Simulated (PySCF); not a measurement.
# Computed vibrations of [At2]−

[At2]− (doublet). PySCF 2.14.0, UKS B3LYP, At def2-SVP with ECP60; non-relativistic Hamiltonian with scalar-relativistic core potentials where named; density fitting; no spin-orbit coupling. Central differences of gradients.

```xyz
2

At    0.0000    0.0000    1.7561
At    0.0000    0.0000   -1.7561
```

Run from Python with OMP_NUM_THREADS=2. Where DIIS fails, smearing, a level shift and second-order steps follow.
It took 3.7 s on 2 threads of Arm Neoverse V2, on a shared host.

Task: What are the harmonic wavenumbers and infrared intensities?

Result: Modes are labelled in D∞h; negative numbers are unstable modes, those under 60 cm⁻¹ near the noise; a finer grid moves soft modes by up to 10 cm⁻¹.
```
cm⁻¹  km/mol  symmetry
  70     0.0       σg+
```

Task: Is this a minimum?

Result: Yes. Ideal gas at 298.15 K and 1 bar: S = 290.3 J/(mol K), Cp = 37.3 J/(mol K), H − H(0 K) = 10.8 kJ/mol (rigid rotor, harmonic modes, spin degeneracy alone).

Open shells may have lower solutions than the one found.
